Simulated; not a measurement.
Values are calculated unless marked as measured or tabulated.
All-electron atom: Mo3+ in [Kr] 4d3. Level of theory: Dirac Kohn-Sham, PBEsol, spin-unpolarised, spherical densities, finite nucleus; open shells fill j = l - 1/2 first; Fermi nuclear charge, rms radius 4.4091 fm (a radial shooting solver on a logarithmic mesh with Libxc functionals).

Radial electron density D(r) = 4 pi r^2 rho(r):

```
   r/bohr * D(r) (the largest magnitude, 65.4, reaches the edge; | marks zero)
   0.0035 |     *
 0.004009 |       *
 0.004557 |        *
 0.005221 |          *
 0.005981 |             *
 0.006798 |                *
 0.007788 |                   *
 0.008923 |                      *
  0.01022 |                          *
  0.01162 |                              *
  0.01331 |                                  *
  0.01525 |                                     *
  0.01747 |                                        *
  0.01986 |                                          *
  0.02275 |                                            *
  0.02607 |                                            *
  0.02986 |                                           *
  0.03394 |                                         *
  0.03889 |                                       *
  0.04455 |                                      *
  0.05063 |                                     *
  0.05801 |                                      *
  0.06646 |                                         *
  0.07614 |                                              *
  0.08654 |                                                  *
  0.09915 |                                                     *
   0.1136 |                                                      *
   0.1301 |                                                   *
   0.1479 |                                              *
   0.1695 |                                        *
   0.1942 |                                   *
   0.2207 |                                 *
   0.2528 |                                   *
   0.2896 |                                       *
   0.3318 |                                         *
   0.3771 |                                        *
   0.4321 |                                   *
    0.495 |                          *
   0.5672 |                  *
   0.6446 |            *
   0.7385 |         *
   0.8461 |         *
   0.9694 |         *
    1.102 |        *
    1.262 |       *
    1.446 |     *
    1.644 |   *
    1.883 |  *
    2.157 |*
    2.472 |*
    2.809 *
    3.218 *
    3.687 *
    4.224 *
    4.801 *
    5.501 *
```

D(r) has 4 maxima, at r = 0.0248, 0.109, 0.340, 0.977 bohr, and minima at 0.0498, 0.219, 0.853 bohr, inside which lie 2.05, 11.07, 29.39 electrons.

Time and hardware: the calculation behind this took 0.1 s of wall time on one thread (processor not recorded).
